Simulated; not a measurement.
Two isomers of C2H9BOSi: A = `BC(C)O[SiH3]`, B = `B[SiH](C)CO`.

Gas-phase electronic energies from the program, PBE0-D4/def2-TZVP geometries. CCSD(T)/CBS is the MP2 limit (def2-TZVPP, def2-QZVPP) plus CCSD(T) − MP2 in def2-TZVPP, frozen cores. Functionals use def2-TZVPP. B3LYP here is the variant with VWN-RPA as its local correlation; programs differ in this. Each species was taken in one conformer, which may not be the lowest.

Question: Which is lower in electronic energy at CCSD(T)/CBS, and by how much? (Estimate.)

Answer: Computed: A, by 92.5 kJ/mol.

Question: Give E(B) − E(A) in kJ/mol with LDA (SPW92), CCSD(T)/def2-SVP, B3LYP-D4, ωB97M-V, PBE-D4, r2SCAN-D4, MP2/def2-TZVPP. (An estimate is asked.)

Answer: Computed: LDA (SPW92) 84.9, CCSD(T)/def2-SVP 102.0, B3LYP-D4 95.1, ωB97M-V 94.4, PBE-D4 73.2, r2SCAN-D4 87.7, MP2/def2-TZVPP 99.7. None reverses the order clearly.

Question: Does the order hold for the free energy at 298.15 K (harmonic terms from PBE0-D4)? (An estimate is asked.)

Answer: the program gave: Yes: G(B) − G(A) = +98.9 kJ/mol, for one conformer each. Modes under 60 cm⁻¹, often nearly free rotors, make the harmonic entropy too high.

Largest T1 diagnostic: 0.011.

In def2-TZVPP, CCSD(T) changes the Hartree–Fock value by −24.6 kJ/mol (the triples alone add −2.5 kJ/mol) and MP2 changes it by −18.5 kJ/mol. From PBE to PBE0 (25 % exact exchange), in def2-TZVPP and without D4, E(B) − E(A) moves by +7.0 kJ/mol.

Wall-clock times of runs on species here (14 atoms): PBE-D4/def2-TZVPP single point (2 runs), 2.2 to 3.4 s each; B3LYP-D4/def2-TZVPP single point (2 runs), 4 to 6.5 s each; MP2/def2-QZVPP single point (2 runs), 21 to 39 s each; CCSD(T)/def2-TZVPP single point (2 runs), 2.8 to 4.7 min each. They ran on 4 threads of AMD EPYC 9B14 (where recorded). Some hosts were shared, so the times are rough. The program was a development build.
